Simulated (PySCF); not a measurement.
Compound: NbSe(NH2)3 (singlet state).
Structure used (PBE0-D3(BJ)/def2-SVP), in Å, numbered top down from 1:
```xyz
11
H6N3NbSe angstrom
Nb     0.0622    0.0434    0.4338
Se     0.3464    0.3027    2.6976
N      1.8000   -0.0615   -0.4742
H      1.9929    0.3453   -1.3867
H      2.6720   -0.3313   -0.0247
N     -0.9349    1.5589   -0.3172
H     -0.9943    2.4773    0.1173
H     -1.6335    1.4822   -1.0530
N     -0.9367   -1.6025    0.0506
H     -0.7420   -2.2200   -0.7345
H     -1.5340   -2.0801    0.7220
```

The closed-shell ground state was solved at several levels (PySCF, density fitting, gas phase). Atoms past krypton carry effective core potentials; spin–orbit coupling is left out.

| level | basis functions | HOMO (eV) | LUMO (eV) | gap (eV) | dipole (D) |
| --- | --- | --- | --- | --- | --- |
| PBE0/def2-SVPD | 183 | -6.62 | -1.42 | 5.20 | 4.41 |
| PBE0/pcSseg-1 (def2-TZVP on Nb) | 162 | -6.57 | -1.27 | 5.30 | 4.51 |

Task: What might KT2/pcSseg-1 (def2-TZVP on Nb) (162 basis functions) give for the same quantities?

Result: HOMO -5.59 eV, LUMO -2.13 eV, gap 3.46 eV, dipole 4.23 D.

Task: Over all these levels, which gives the widest orbital gap and which the narrowest?

Result: PBE0/pcSseg-1 (def2-TZVP on Nb) (global hybrid, 25 % exact exchange) has the widest, 5.30 eV, and KT2/pcSseg-1 (def2-TZVP on Nb) (GGA) the narrowest, 3.46 eV. The two share the basis. From the narrowest to the widest the HOMO moves by -0.98 eV and the LUMO by +0.86 eV.

Task: How far do the dipole and the HOMO energy spread over the levels?

Result: The dipole runs from 4.23 to 4.51 D (mean 4.38 D) and the HOMO from -6.62 to -5.59 eV.

Wall times with 11 atoms in the input: PBE0/pcSseg-1 Nb:def2-TZVP NMR shielding, 23 s; KT2/pcSseg-1 Nb:def2-TZVP NMR shielding, 27 s; TDDFT PBE0/def2-SVPD, 1.9 min. They ran on one thread of Arm Neoverse V2. The times give a sense of scale, and aren't a controlled comparison. The hosts were shared, so the times are rough.
